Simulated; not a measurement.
The numbers below are computed, except where a source is named.
Task: Isoelectronic series with 7 electrons, each ion in its NIST ground configuration. Code: a radial shooting solver on a logarithmic mesh with Libxc functionals. Model: Dirac Kohn-Sham, PBE, spin-unpolarised, spherical densities, point nucleus; open shells fill j = l - 1/2 first. Total energies (hartree) and mean radii <r> (bohr):

| ion | configuration | E (hartree) | 2p3/2 | 2p1/2 | 2s1/2 |
|---|---|---|---|---|---|
| N | [He] 2s2 2p3 | -54.45374 | 1.485 | 1.483 | 1.320 |
| V16+ | [He] 2s2 2p3 | -768.99814 | 0.2523 | 0.2500 | 0.2891 |
| Ga24+ | [He] 2s2 2p3 | -1448.86415 | 0.1792 | 0.1761 | 0.2064 |
| Ag40+ | [He] 2s2 2p3 | -3493.12822 | 0.1131 | 0.1085 | 0.1290 |
| Cs48+ | [He] 2s2 2p3 | -4883.2492 | 0.09524 | 0.08987 | 0.1075 |
| Eu56+ | [He] 2s2 2p3 | -6543.3568 | 0.08213 | 0.07593 | 0.09139 |
| Lu64+ | [He] 2s2 2p3 | -8499.7988 | 0.07206 | 0.06499 | 0.07875 |
| Au72+ | [He] 2s2 2p3 | -10788.1913 | 0.06407 | 0.05608 | 0.06848 |
| Fr80+ | [He] 2s2 2p3 | -13457.8052 | 0.05756 | 0.04859 | 0.05986 |
| Am88+ | [He] 2s2 2p3 | -16579.2832 | 0.05215 | 0.04211 | 0.05243 |
| Lr96+ | [He] 2s2 2p3 | -20259.3882 | 0.04758 | 0.03633 | 0.04586 |

Estimate the row of P8+ ([He] 2s2 2p3).

Result: E (hartree) -305.87262; 2p3/2 0.4261; 2p1/2 0.4244; 2s1/2 0.4763.

Cost: 12 timed runs behind this took 0.05 to 0.08 s of wall time each (median 0.07 s), on one thread (processor not recorded).
